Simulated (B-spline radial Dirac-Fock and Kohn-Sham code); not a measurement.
Relativistic shifts of the levels of Hs¹⁰⁰⁺

System: hassium as Hs¹⁰⁰⁺ in the configuration [He] 2s2 2p4 (predicted ground configuration).

Both columns are ΔSCF binding energies of the configuration average from a radial finite-basis atomic code: non-relativistic Hartree-Fock with a point nucleus, and Dirac-Fock with a finite nucleus and the Coulomb interaction alone, averaged over the two j levels with weights 2j+1.

```tsv
shell	Hartree-Fock (eV)	Dirac-Fock (eV)	shift (eV)	shift (%)
1s	153031.1	187796.6	+34765.46	+22.72
2s	36387.7	47049.0	+10661.32	+29.30
2p	35963.6	40205.3	+4241.77	+11.79
```

Relativity binds 1s, 2s, 2p more strongly, among those listed most of all 2s in relative terms.

Values without a named source are computed, but for edge energies of neutral atoms, which are taken from tables.
